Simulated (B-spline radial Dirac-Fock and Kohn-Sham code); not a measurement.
## Binding energies of Lr³⁺ at several levels of theory

System: Lr³⁺ in the configuration [Rn] 5f12 7s2 (not the ground configuration).

The density-functional columns are spherical, spin-unpolarised Dirac-Kohn-Sham results without Breit or QED terms: −ε is minus the orbital energy of the initial state and ΔSCF the difference of two total energies. The reference in the last column comes from ΔSCF Dirac-Fock with Breit, self-energy and vacuum polarisation, finite nucleus, configuration average. All numbers are from a B-spline atomic structure program, in eV; a selection of levels is shown. For the 1s level of heavy atoms much of the gap between ΔSCF and the reference is the Breit and QED part, -1104.4 eV here; for other levels the error of the functional can be larger.

```
     level    LDA −ε  LDA ΔSCF  Dirac-Fock
    K (1s)  153185.5  154125.9    153008.3
   L1 (2s)   29962.5   30147.1     30144.3
L2 (2p1/2)   29073.7   29321.2     29154.8
L3 (2p3/2)   22251.0   22426.0     22410.1
   M1 (3s)    7856.8    7912.4      7987.7
M2 (3p1/2)    7435.0    7496.2      7534.5
M3 (3p3/2)    5817.5    5867.0      5923.4
M4 (3d3/2)    5151.8    5212.2      5231.3
M5 (3d5/2)    4848.4    4905.2      4932.4
   N1 (4s)    2158.1    2182.3      2238.0
N2 (4p1/2)    1958.6    1983.2      2025.6
N3 (4p3/2)    1513.4    1534.8      1578.8
N4 (4d3/2)    1198.6    1220.5      1247.8
N5 (4d5/2)    1121.0    1142.2      1169.9
   O1 (5s)     538.5     551.2       572.0
O2 (5p1/2)     454.0     466.5       481.1
O3 (5p3/2)     334.6     346.0       364.2
O4 (5d3/2)     210.7     221.5       229.7
O5 (5d5/2)     193.1     203.7       212.2
 O6,7 (5f)     52.36     61.49       59.12
   P1 (6s)     109.3     117.4       121.1
P2 (6p1/2)     82.36     90.06       89.21
P3 (6p3/2)     61.38     68.24       67.21
   Q1 (7s)     30.00     34.12       31.58
```

Values without a named source are computed, but for edge energies of neutral atoms, which are taken from tables.
